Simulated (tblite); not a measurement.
C4H9FSeSi2.
Atom-mapped SMILES: `[CH:1]#[C:2][Si@@H:3]([SeH:4])[CH2:5][CH2:6][SiH2:7][F:8]` (hydrogens: H9 on C1; H10 on Si3; H11 on Se4; H12, H13 on C5; H14, H15 on C6; H16, H17 on Si7)

Computed with GFN2-xTB (tblite), gas phase: L-BFGS steps from a force-field or distance-geometry start until the largest atomic force falls under 0.01 eV/Å.

Step 105: E = -667.2933 eV
```
atom  x, y, z in Å  |  force x, y, z in eV/Å
C1     -1.7289    2.5788    2.6496    0.002   0.025   0.032
C2     -1.5431    1.6230    1.9454    0.029  -0.033  -0.019
Si3    -1.2868    0.1676    0.8342    0.001  -0.026   0.025
Se4    -2.6037    0.4477   -1.0426   -0.035  -0.006  -0.017
C5      0.5009    0.0661    0.1874   -0.013  -0.006   0.020
C6      0.6782   -1.1114   -0.7741    0.011   0.008   0.000
Si7     2.3771   -1.1422   -1.6255    0.005   0.011  -0.019
F8      2.7619   -2.6897   -1.8708   -0.004   0.018  -0.009
H9     -1.8805    3.4080    3.2786   -0.013   0.030   0.003
H10    -1.7179   -1.0503    1.5329    0.006   0.022  -0.020
H11    -3.7073    1.0278   -0.3404    0.014  -0.006  -0.008
H12     1.1879   -0.0320    1.0276    0.018  -0.025   0.003
H13     0.7645    0.9973   -0.3178   -0.036  -0.001  -0.022
H14     0.5182   -2.0481   -0.2339    0.009   0.016   0.016
H15    -0.1068   -1.0650   -1.5380    0.008   0.006  -0.001
H16     3.4428   -0.6287   -0.7740   -0.029  -0.028   0.005
H17     2.3366   -0.5370   -2.9486    0.024  -0.005   0.010
```

Step 106: E = -667.2941 eV
```
atom  x, y, z in Å  |  force x, y, z in eV/Å
C1     -1.7276    2.5815    2.6480    0.000   0.038   0.045
C2     -1.5397    1.6283    1.9411    0.031  -0.050  -0.031
Si3    -1.2866    0.1728    0.8288   -0.007  -0.032   0.049
Se4    -2.6145    0.4517   -1.0403   -0.028  -0.008  -0.020
C5      0.5006    0.0677    0.1818   -0.023  -0.010   0.012
C6      0.6794   -1.1142   -0.7732    0.024  -0.005  -0.008
Si7     2.3812   -1.1442   -1.6183    0.015   0.009  -0.042
F8      2.7545   -2.6905   -1.8905   -0.006   0.031  -0.005
H9     -1.8802    3.4081    3.2803   -0.011   0.030   0.000
H10    -1.7172   -1.0435    1.5316    0.009   0.027  -0.026
H11    -3.7219    1.0133   -0.3285    0.018  -0.006  -0.008
H12     1.1896   -0.0255    1.0210    0.006  -0.013   0.001
H13     0.7611    0.9951   -0.3313   -0.023   0.015  -0.015
H14     0.5199   -2.0488   -0.2294    0.005   0.013   0.022
H15    -0.1031   -1.0731   -1.5399    0.009   0.010   0.006
H16     3.4525   -0.6522   -0.7601   -0.045  -0.035   0.002
H17     2.3451   -0.5147   -2.9311    0.028  -0.012   0.020
```

Step 107: E = -667.2952 eV
```
atom  x, y, z in Å  |  force x, y, z in eV/Å
C1     -1.7237    2.5858    2.6473    0.011  -0.015   0.007
C2     -1.5333    1.6354    1.9360    0.015  -0.006   0.004
Si3    -1.2869    0.1795    0.8218   -0.014  -0.028   0.069
Se4    -2.6280    0.4559   -1.0388   -0.009  -0.011  -0.022
C5      0.5002    0.0712    0.1756   -0.034  -0.013  -0.001
C6      0.6822   -1.1166   -0.7705    0.032  -0.009  -0.024
Si7     2.3862   -1.1472   -1.6104    0.028   0.015  -0.056
F8      2.7411   -2.6913   -1.9181   -0.006   0.040  -0.005
H9     -1.8769    3.4098    3.2829   -0.009   0.029  -0.004
H10    -1.7198   -1.0353    1.5252    0.011   0.021  -0.020
H11    -3.7429    0.9859   -0.3150    0.017  -0.003  -0.005
H12     1.1928   -0.0137    1.0130   -0.012   0.002   0.000
H13     0.7544    0.9942   -0.3478   -0.004   0.030  -0.009
H14     0.5230   -2.0480   -0.2222    0.001   0.002   0.033
H15    -0.0976   -1.0817   -1.5401    0.004   0.009   0.005
H16     3.4640   -0.6878   -0.7410   -0.061  -0.040  -0.006
H17     2.3582   -0.4842   -2.9079    0.031  -0.023   0.033
```

Step 108: E = -667.2961 eV
```
atom  x, y, z in Å  |  force x, y, z in eV/Å
C1     -1.7198    2.5884    2.6436   -0.012   0.104   0.095
C2     -1.5268    1.6360    1.9377    0.024  -0.102  -0.070
Si3    -1.2864    0.1814    0.8200   -0.035  -0.010   0.049
Se4    -2.6398    0.4621   -1.0350    0.038  -0.020  -0.022
C5      0.4989    0.0759    0.1708   -0.005   0.008  -0.016
C6      0.6855   -1.1164   -0.7678    0.024  -0.030   0.001
Si7     2.3905   -1.1487   -1.6034    0.048  -0.031  -0.057
F8      2.7215   -2.6927   -1.9437   -0.008   0.078   0.001
H9     -1.8747    3.4158    3.2761   -0.001  -0.001  -0.022
H10    -1.7235   -1.0368    1.5112    0.010   0.002   0.007
H11    -3.7591    0.9624   -0.3005   -0.005   0.008   0.011
H12     1.1980   -0.0008    1.0049   -0.042   0.025  -0.017
H13     0.7429    0.9966   -0.3629    0.010   0.017   0.017
H14     0.5286   -2.0444   -0.2114   -0.005   0.015   0.003
H15    -0.0921   -1.0867   -1.5395   -0.002  -0.005   0.009
H16     3.4761   -0.7241   -0.7257   -0.069  -0.040  -0.003
H17     2.3732   -0.4561   -2.8845    0.030  -0.018   0.016
```

Question: Estimate the geometry and energy of step 109. (The exact step hangs on the optimiser's Hessian estimate; all steps are aligned on step 108, rigid shifts and turns removed.)

Answer: E = -667.2968 eV, largest force 0.167 eV/Å
```
atom  x, y, z in Å  |  force x, y, z in eV/Å
C1     -1.7091    2.5922    2.6475    0.034  -0.135  -0.093
C2     -1.5194    1.6422    1.9329   -0.033   0.116   0.103
Si3    -1.2886    0.1862    0.8152   -0.027   0.011   0.033
Se4    -2.6457    0.4588   -1.0404    0.047  -0.012  -0.012
C5      0.4983    0.0819    0.1689   -0.019   0.004  -0.018
C6      0.6896   -1.1139   -0.7633    0.006  -0.006  -0.027
Si7     2.3927   -1.1521   -1.6011    0.028   0.022  -0.025
F8      2.7056   -2.6926   -1.9638    0.002   0.027  -0.019
H9     -1.8604    3.4177    3.2822   -0.001   0.015  -0.008
H10    -1.7302   -1.0307    1.5020    0.006  -0.021   0.029
H11    -3.7801    0.9222   -0.3039    0.004   0.006   0.011
H12     1.1985    0.0135    1.0018   -0.038   0.023   0.007
H13     0.7359    1.0013   -0.3687    0.026   0.031  -0.002
H14     0.5309   -2.0390   -0.2049   -0.004  -0.011   0.022
H15    -0.0871   -1.0854   -1.5352   -0.018  -0.018  -0.013
H16     3.4779   -0.7563   -0.7113   -0.045  -0.029   0.002
H17     2.3843   -0.4341   -2.8680    0.031  -0.023   0.011
```

The energy changes by -0.0007 eV. The first-order estimate −F·Δx gives -0.0018 eV and the mean of the old and new forces, exact on a quadratic surface, -0.0008 eV. The step makes an angle of 85° with the force vector and moves no atom by more than 0.046 Å.

What follows is the cost of the whole relaxation. The run took 2.9 s of wall time on one thread of an Arm Neoverse N1, no GPU, shared host with 64 logical CPUs at a one-minute load of 61.
